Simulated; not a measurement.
Values are calculated unless marked as measured or tabulated.
O IV, 5 electrons, occupied as [He] 2s2 2p1.

Level of theory: Dirac Kohn-Sham, PBE, spin-unpolarised, spherical densities, point nucleus; open shells fill j = l - 1/2 first (a radial shooting solver on a logarithmic mesh with Libxc functionals).

Energy parts (eV):
| part | energy |
|---|---|
| total | -1937.061 |
| kinetic | 1936.957 |
| electron-nucleus | -4282.834 |
| Hartree | 590.137 |
| exchange-correlation | -181.320 |

Orbitals (lengths in bohr, moments of r in powers of bohr; r(max) is where P^2 peaks):
| orbital | occ. | eigenvalue (eV) | r(max) |
|---|---|---|---|
| 1s1/2 | 2 | -586.7726 | 0.1291 |
| 2s1/2 | 2 | -79.4823 | 0.8069 |
| 2p1/2 | 1 | -64.9902 | 0.7044 |
| 2p3/2 | 0 | -64.9275 | 0.7052 |

The highest occupied level is 2p1/2 at -64.990 eV. The density falls to 0.001 e/bohr^3 at r = 2.34 bohr. For comparison, the ionisation energy in NIST's Atomic Spectra Database is 77.414 eV (measured). In exact Kohn-Sham theory the highest level is minus the ionisation energy, but local and semilocal functionals leave it too shallow, through self-interaction and a potential that decays too fast; potentials with the right tail come closer. Summed over all electrons, <r^2> = 3.400 bohr^2, which gives a Langevin (diamagnetic) susceptibility term of -2.69 x 10^-6 cm^3/mol.

Beside tabulated values, note that spin-unpolarised runs miss the spin-polarisation part of the exchange energy of open shells.

Time and hardware: the run behind this took 0.07 s of wall time on one thread (processor not recorded).
